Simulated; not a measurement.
Mulliken charges of CH5AlOSe, SMILES `[OH][AlH][CH2][SeH]` from r2SCAN/def2-TZVPP (PBE0-D4/def2-TZVP geometry).

| atom | x (Å) | y (Å) | z (Å) | charge (e) |
| --- | --- | --- | --- | --- |
| O1 | -0.864 | 0.628 | -1.915 | -0.447 |
| Al2 | -0.152 | 0.761 | -0.375 | 0.563 |
| C3 | 0.967 | -0.731 | 0.156 | -0.356 |
| Se4 | -0.572 | -1.371 | 1.262 | -0.058 |
| H5 | -1.546 | 1.222 | -2.222 | 0.185 |
| H6 | -0.324 | 2.048 | 0.530 | -0.176 |
| H7 | 1.092 | -1.511 | -0.596 | 0.109 |
| H8 | 1.851 | -0.681 | 0.785 | 0.110 |
| H9 | -0.363 | -0.412 | 2.357 | 0.069 |

Q: By hand: the dipole of these point charges (1 e Å = 4.8032 D).

A: Σ q r = (0.058, 0.085, 0.196) e Å, of length 0.221 e Å = 1.06 D.

Q: How does the dipole of the full density compare? (An estimate is asked.)

A: the program gave: (0.078, 0.046, 0.136) e Å, 0.78 D; the point charges give 1.36 times that, at 14° from its direction.

Point charges leave out the atoms' own dipoles, such as those of lone pairs, and Mulliken's split depends on the basis, so the two needn't agree.

Wall times of runs on this molecule (9 atoms): PBE0-D4/def2-TZVPP single point, 2.5 s; PBE0-D4/def2-TZVP relaxation, 23 s; PBE0-D4/def2-TZVP vibrational analysis, 2 min. They ran on 4 threads of Arm Neoverse V1 (where recorded). Some hosts were shared with other jobs. The program was a development build.
